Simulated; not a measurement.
Species: Lr4+. Configuration: [Rn] 5f12 7s1 (not the ground configuration). Calculated with a radial shooting solver on a logarithmic mesh with Libxc functionals: scalar-relativistic Kohn-Sham, r2SCAN, spin-polarised, spherical densities, finite nucleus; open shells are filled with parallel spins first (spin-orbit coupling, left out, can overturn this in heavy ions); meta-GGA in the generalised Kohn-Sham scheme; Fermi nuclear charge, rms radius 5.95 fm (estimated from 0.836 A^(1/3) + 0.57 fm).

Radial electron density D(r) = 4 pi r^2 rho(r):

r (bohr),D(r) (e/bohr),spin D(r)
0.0009043,36.65,0.00185
0.001235,51.83,0.00255
0.001674,70.75,0.00336
0.002287,93.94,0.00421
0.0031,118.2,0.00485
0.004235,140.5,0.00493
0.00574,153.7,0.00403
0.007841,153.5,0.00200
0.01063,141.9,-0.000216
0.01452,133.6,-0.000512
0.01968,149.5,0.00305
0.02688,189.2,0.00797
0.03643,209.8,0.00636
0.04977,183.2,0.00309
0.06745,167.6,0.0364
0.09215,201.7,0.159
0.1249,185.1,0.411
0.1706,134.7,0.759
0.2312,154.9,0.668
0.3159,118.6,0.0671
0.4281,60.98,0.407
0.5849,57.17,1.97
0.7927,40.67,2.79
1.083,22.25,1.74
1.468,10.54,0.532
2.005,3.099,0.543
2.717,0.8000,0.538
3.712,0.1576,0.151
5.031,0.01039,0.0104
6.873,0.0001090,0.000109

D(r) has 5 maxima, at r = 0.00668, 0.0356, 0.102, 0.245, 0.553 bohr, and minima at 0.0143, 0.0633, 0.176, 0.487 bohr, inside which lie 1.80, 10.69, 30.30, 63.19 electrons.

The run behind this took 0.34 s on one thread (processor not recorded).
